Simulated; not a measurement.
CH$_{2}$ClGaS. Charge 0, multiplicity 1. The bonds changed during the relaxation, so this is another structure than the one it started from. The structure was optimised at the PBE0-D4/def2-TZVP level.

```xyz
6

Cl    0.207   -2.100    1.073
Ga    1.479   -0.508    2.075
C    -0.496    0.586   -0.853
S     0.498    1.474    0.035
H    -1.035    1.019   -1.695
H    -0.654   -0.472   -0.635
```

Question: What is the dipole moment at B3LYP/def2-TZVPP? (Best estimate.)

Answer: the program gave: 2.51 D, with components (-0.26, 2.21, -1.17) D in this frame, pointing from negative to positive charge.

Question: And with PBE, r2SCAN, ωB97M-V? (An estimate is asked.)

Answer: The calculation gave: PBE 2.54 D, r2SCAN 2.63 D, ωB97M-V 2.42 D.

Question: Give the Mulliken charges with B3LYP, r2SCAN, PBE in def2-TZVPP. (Estimate.)

Answer: the program gave:
```json
{"atom": "Cl1", "B3LYP": "-0.40", "r2SCAN": "-0.41", "PBE": "-0.37"}
{"atom": "Ga2", "B3LYP": "0.30", "r2SCAN": "0.29", "PBE": "0.26"}
{"atom": "C3", "B3LYP": "-0.08", "r2SCAN": "-0.02", "PBE": "-0.06"}
{"atom": "S4", "B3LYP": "-0.12", "r2SCAN": "-0.10", "PBE": "-0.09"}
{"atom": "H5", "B3LYP": "0.15", "r2SCAN": "0.11", "PBE": "0.13"}
{"atom": "H6", "B3LYP": "0.15", "r2SCAN": "0.13", "PBE": "0.13"}
```

B3LYP here is the variant with VWN-RPA as its local correlation; programs differ in this.

Wall times of runs on this molecule (6 atoms): PBE0-D4/def2-TZVPP single point, 3.8 s; B97M-V/def2-TZVPP single point, 8.5 s; wB97M-V/def2-TZVPP single point, 12 s; PBE0-D4/def2-TZVP relaxation, 35 s; PBE0-D4/def2-TZVP vibrational analysis, 2 min. They ran on 2 threads of Intel Xeon Platinum 8223CL. The hosts were shared, and the program was a development build.
